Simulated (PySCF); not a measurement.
## NMR data sheet: C4H10O2Si2

```yaml
Formula: C4H10O2Si2
SMILES: COC1=C(C)O[SiH2][SiH2]1
Point_group_of_the_computed_structure: C1
Degrees_of_unsaturation: 2
Carbon_signals: 4
Proton_signals: 4
```

Bonds (- single, = double, # triple, : aromatic): C1-O2, O2-C3, C3=C4, C4-C5, C4-O6, O6-Si7, Si7-Si8, Si8-C3. C1 carries H9, H10, H11; C5 carries H12, H13, H14; Si7 carries H15, H16; Si8 carries H17, H18.

[PySCF 2.14: shielding tensors at PBE0/pcSseg-1 (GIAO); coordinates at the GFN2-xTB level; fast rotation and ring inversion assumed for equivalent nuclei; no solvent model; one computed conformer; non-relativistic Hamiltonian]

Scale: TMS for $^{1}$H, $^{13}$C, $^{29}$Si; H2O for $^{17}$O (reference shieldings calculated alike).

| carbon | δC, type | δH (multiplicity) | HMBC from (2–3 bonds) | span of the C tensor (ppm) |
| --- | --- | --- | --- | --- |
| C1 | 62.1, CH3 | 3.95 (s) | – | 88 |
| C3 | 141.8, C | – | H15/H16, H17/H18, H9/H10/H11, H12/H13/H14 | 108 |
| C4 | 162.3, C | – | H15/H16, H17/H18, H12/H13/H14 | 176 |
| C5 | 17.3, CH3 | 1.94 (s) | – | 33 |

Other nuclei:
```tsv
atoms	nucleus	environment	δ (ppm)	σ (ppm)
H15/H16	$^{1}$H	hydrogen on a silicon bonded to O, Si, in a 5-membered ring	5.31	26.40
H17/H18	$^{1}$H	hydrogen on a silicon bonded to C, Si, in a 5-membered ring	4.67	27.04
Si7	$^{29}$Si	silicon bonded to O, Si, 2 H, in a 5-membered ring	-19.4	368.5
Si8	$^{29}$Si	silicon bonded to C, Si, 2 H, in a 5-membered ring	-93.7	442.8
O6	$^{17}$O	oxygen bonded to C, Si, in a 5-membered ring	78.2	257.9
O2	$^{17}$O	ether oxygen	62.1	274.0
```

1. Carbon types of the structure: 2 × C, 2 × CH3, leaving 4 H on heteroatoms.
2. δC 162.3, 141.8: alkene carbon bearing oxygen; an sp2 carbon further deshielded by the attached heteroatom.
3. δC 62.1: methyl carbon bonded to O; deshielded by the electronegative neighbour.
4. δC 17.3: allylic methyl carbon; a saturated carbon with 1 carbon neighbour and no heteroatom attached.
5. δH 3.95: hydrogen on a methyl carbon bonded to O; its carbon carries O, which withdraws density.
6. δH 1.94: hydrogen on an allylic methyl carbon; allylic position.

Shifts are as computed. Against solution values, carbons near 30 ppm lie about +3 ppm off and those near 130 ppm about +5 ppm. Of 1309 compounds with measured shifts, 239 miss one by over three times the rms of a fit or turn the order of signals round; such compounds aren't used in these exercises. Experimental scales use liquid or dissolved standards, which lie at an offset from isolated H2O (liquid H2O: subtract about 36 ppm). No couplings were computed; multiplicities are counted from neighbouring protons, with m where these are inequivalent, close in shift, in a saturated or five-membered ring or joined by F or P, and br s for small geminal =CH2 splittings.

Timing: the PBE0/pcSseg-1 NMR shielding run behind this (18 atoms in its input) needed 81 s of wall time on one thread of Arm Neoverse N1, with a peak memory of 0.9 GiB. The host was shared, so the time is rough.
